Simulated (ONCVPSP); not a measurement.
Scattering properties, ONCV potential for hydrogen (H)

H (Z = 1), optimised norm-conserving Vanderbilt (ONCV), made with ONCVPSP 4.0.1 (PBEsol, scalar-relativistic). Core none, reference 1s1. Waves: 1s: rc 1.40 bohr, ncon 4, nbas 7, qcut 5.9 1/bohr, 1 projector; p scattering state at 0.09 Ha: rc 1.35 bohr, ncon 3, nbas 7, qcut 5.5 1/bohr, 3 projectors, debl 3.5 Ha. Local part: polynomial inside 0.95 bohr (lpopt 5, dvloc0 3 Ha). Core correction: none.

The phase is arctan(r·R′/R) of the radial function R(r), unwrapped; energies in Ha, scanned from -2 to 5 Ha. A pole is an energy at which the radial function vanishes at the test radius. The pseudo phase is shifted by a multiple of π to meet the all-electron one at the reference energy, and phase errors are pseudo minus all-electron; the curves can meet again beyond the range given. Levels narrower than the energy grid can be missing from the lists of poles.

| channel | radius (bohr) | reference energy (Ha) | poles, all-electron | poles, pseudo | unbroken range about the reference energy with phases within 0.05 rad | phase error 1 Ha above the reference energy (rad) |
| --- | --- | --- | --- | --- | --- | --- |
| s | 1.42 | -0.23 | 0.90 | 0.92 | below 2.2 | +0.005 |
| p | 1.37 | 0.09 | 4.32 | 4.32 | the whole range | -0.000 |

Phases in the s channel:

| E (Ha) | all-electron | pseudo |
| --- | --- | --- |
| -1.98 | 0.932 | 0.934 |
| -1.62 | 0.788 | 0.790 |
| -1.26 | 0.542 | 0.546 |
| -0.90 | 0.108 | 0.112 |
| -0.54 | -0.496 | -0.496 |
| -0.18 | -0.982 | -0.982 |
| 0.18 | -1.268 | -1.267 |
| 0.54 | -1.444 | -1.441 |
| 0.90 | -1.570 | -1.564 |
| 1.26 | -1.677 | -1.666 |
| 1.62 | -1.782 | -1.763 |
| 1.98 | -1.908 | -1.872 |
| 2.34 | -2.084 | -2.014 |
| 2.70 | -2.373 | -2.228 |
| 3.06 | -2.879 | -2.584 |
| 3.42 | -3.512 | -3.132 |
| 3.78 | -3.951 | -3.673 |
| 4.14 | -4.192 | -4.015 |
| 4.50 | -4.333 | -4.213 |
| 4.86 | -4.425 | -4.335 |

The ONCVPSP run behind this took 1.1 s (wall time) on one thread (processor not recorded).
